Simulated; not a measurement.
Results of a calculation; reference values are marked as such.
Species: Be II. Configuration: [He] 2s1 (the NIST ground configuration). Code: a radial shooting solver on a logarithmic mesh with Libxc functionals. Model: non-relativistic Kohn-Sham, r2SCAN, spin-unpolarised, spherical densities, point nucleus; meta-GGA in the generalised Kohn-Sham scheme; without spin polarisation the odd electron is poorly described.

Local quantities along the radius. ELF = 1/(1 + alpha^2) is the electron localisation function; alpha = (tau - tau_W)/tau_unif compares the Pauli kinetic energy density with that of the uniform gas.

```
   r/bohr * ELF (the largest magnitude, 1, reaches the edge; | marks zero)
    0.021 |                                                      *
  0.02586 |                                                      *
  0.03158 |                                                      *
  0.03889 |                                                      *
   0.0475 |                                                      *
  0.05848 |                                                      *
  0.07142 |                                                      *
  0.08794 |                                                      *
   0.1083 |                                                      *
   0.1322 |                                                      *
   0.1628 |                                                      *
   0.1989 |                                                      *
   0.2448 |                                                      *
   0.3015 |                                                      *
   0.3682 |                                                      *
   0.4533 |                                                      *
   0.5537 |                                                     *
   0.6817 |                                           *
   0.8394 |      *
    1.025 |*
    1.262 | *
    1.542 |                          *
    1.898 |                                                     *
    2.318 |                                                      *
    2.854 |                                                      *
    3.514 |                                                      *
    4.293 |                                                      *
    5.285 |                                                      *
    6.455 |                                                      *
    7.948 |                                                      *
```

On this mesh the ELF has minima near r = 1.1 bohr, which separate the shells.

Time and hardware: the run behind this needed 0.04 s on one thread of Intel Xeon Platinum 8375C. The host was shared, so the time is rough.
